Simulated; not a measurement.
The xenon ion Xe3+, 51 electrons, occupied as [Kr] 4d10 5s1.5 5p3 6s0.5 (fractional occupations, a model configuration).

Calculated with a radial shooting solver on a logarithmic mesh with Libxc functionals: scalar-relativistic Kohn-Sham, exchange-only B88, spin-unpolarised, spherical densities, point nucleus.

Energy parts (hartree):
total: -7442.33217
kinetic: 7829.50605
electron-nucleus: -17950.13239
Hartree: 2861.67143
exchange: -183.37726

Orbitals (lengths in bohr, moments of r in powers of bohr; <r^-3> diverges for s and p1/2; r(max) is where P^2 peaks; r(90%) holds 90 % of the orbital's charge):
1s: occ. 2; eigenvalue (hartree) -1264.725; r(max) 0.01715; r(90%) 0.0480; <1/r> 58.12
2s: occ. 2; eigenvalue (hartree) -197.9474; r(max) 0.09696; r(90%) 0.177; <1/r> 13.33
2p: occ. 6; eigenvalue (hartree) -177.7627; r(max) 0.07779; <r^-3> 6172; r(90%) 0.163; <1/r> 12.73
3s: occ. 2; eigenvalue (hartree) -41.52591; r(max) 0.2789; r(90%) 0.450; <1/r> 4.791
3p: occ. 6; eigenvalue (hartree) -35.00819; r(max) 0.2728; <r^-3> 1191; r(90%) 0.457; <1/r> 4.552
3d: occ. 10; eigenvalue (hartree) -25.34075; r(max) 0.2259; <r^-3> 164.1; r(90%) 0.441; <1/r> 4.312
4s: occ. 2; eigenvalue (hartree) -8.55558; r(max) 0.6607; r(90%) 1.03; <1/r> 1.954
4p: occ. 6; eigenvalue (hartree) -6.48961; r(max) 0.6929; <r^-3> 239.0; r(90%) 1.12; <1/r> 1.793
4d: occ. 10; eigenvalue (hartree) -3.47553; r(max) 0.7470; <r^-3> 25.54; r(90%) 1.32; <1/r> 1.520
5s: occ. 1.5; eigenvalue (hartree) -1.89042; r(max) 1.572; r(90%) 2.48; <1/r> 0.7572
5p: occ. 3; eigenvalue (hartree) -1.39347; r(max) 1.780; <r^-3> 34.23; r(90%) 2.87; <1/r> 0.6518
5d: occ. 0; eigenvalue (hartree) -0.76638; r(max) 2.378; <r^-3> 2.525; r(90%) 4.02; <1/r> 0.4679
6s: occ. 0.5; eigenvalue (hartree) -0.69253; r(max) 3.572; r(90%) 5.31; <1/r> 0.3435
6p: occ. 0; eigenvalue (hartree) -0.55274; r(max) 4.154; <r^-3> 8.123; r(90%) 6.15; <1/r> 0.2970

The highest occupied level is 6s at -18.845 eV. The configuration is held as typed, so some empty levels lie below it. Summed over all electrons, <r^2> = 42.20 bohr^2, which gives a Langevin (diamagnetic) susceptibility term of -33.4 x 10^-6 cm^3/mol. The density falls to 0.001 e/bohr^3 at r = 4.13 bohr.

Run time: the calculation behind this took 0.13 s on one thread (processor not recorded).
